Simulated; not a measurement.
Values are calculated unless marked as measured or tabulated.
All-electron atom: Es III in [Rn] 5f11.

Level of theory: Dirac Kohn-Sham, PBEsol, spin-unpolarised, spherical densities, finite nucleus; open shells fill j = l - 1/2 first; Fermi nuclear charge, rms radius 5.85 fm (estimated from 0.836 A^(1/3) + 0.57 fm) (a radial shooting solver on a logarithmic mesh with Libxc functionals).

Energy parts (eV):
| part | energy |
|---|---|
| total | -924126.05 |
| kinetic | 1180850.87 |
| electron-nucleus | -2430124.61 |
| Hartree | 339887.23 |
| exchange-correlation | -14739.54 |

Orbitals (lengths in bohr, moments of r in powers of bohr; r(max) is where P^2 peaks):
orbital  occ.  eigenvalue (eV)      <r^2>       <r^4>    r(max)
1s1/2       2        -138558.2  0.0002117   1.316e-07  0.007069
2s1/2       2        -26638.71   0.003077  0.00001714   0.04327
2p1/2       2        -25794.36   0.002078   9.528e-06   0.03013
2p3/2       4        -20248.22   0.003234  0.00002060   0.04002
3s1/2       2        -6887.727    0.01997   0.0006086    0.1227
3p1/2       2        -6492.670    0.01777   0.0005071    0.1129
3p3/2       4        -5190.469    0.02380   0.0008871    0.1324
3d3/2       4        -4565.490    0.01768   0.0005503    0.1011
3d5/2       6        -4313.226    0.01927   0.0006423    0.1062
4s1/2       2        -1836.124    0.09123     0.01191    0.2720
4p1/2       2        -1652.217    0.09000     0.01186    0.2671
4p3/2       4        -1300.262     0.1159     0.01950    0.3040
4d3/2       4        -1008.701     0.1131     0.01958    0.2906
4d5/2       6        -945.8490     0.1210     0.02233    0.3009
4f5/2       6        -561.5261     0.1101     0.02107    0.2515
4f7/2       8        -544.1812     0.1138     0.02243    0.2559
5s1/2       2        -430.1685     0.3746      0.1961    0.5544
5p1/2       2        -354.4797     0.3996      0.2270    0.5658
5p3/2       4        -264.0089     0.5157      0.3790    0.6397
5d3/2       4        -152.9965     0.6274      0.5922    0.6785
5d5/2       6        -139.5936     0.6758      0.6893    0.7018
5f5/2       6         -19.7181      1.572       5.543    0.8409
5f7/2       5         -17.9290      1.706       6.724    0.8591
6s1/2       2         -72.0938      1.836       4.877     1.167
6p1/2       2         -49.7510      2.296       7.908     1.265
6p3/2       4         -35.9077      3.252       16.05     1.484

The highest occupied level is 5f7/2 at -17.929 eV. The electron density at the nucleus is 1.119e+07 e/bohr^3. Summed over all electrons, <r^2> = 53.36 bohr^2, which gives a Langevin (diamagnetic) susceptibility term of -42.3 x 10^-6 cm^3/mol. For comparison, the ionisation energy in NIST's Atomic Spectra Database is 22.7 eV (semi-empirical). In exact Kohn-Sham theory the highest level is minus the ionisation energy, but local and semilocal functionals leave it too shallow, through self-interaction and a potential that decays too fast; potentials with the right tail come closer.

Run on one thread of a shared host, so times are rough (Arm Neoverse N1): 0.26 s of CPU time, 0.26 s wall, 15 iterations on 2299 mesh points.

Beside tabulated values, note that spin-unpolarised runs miss the spin-polarisation part of the exchange energy of open shells.
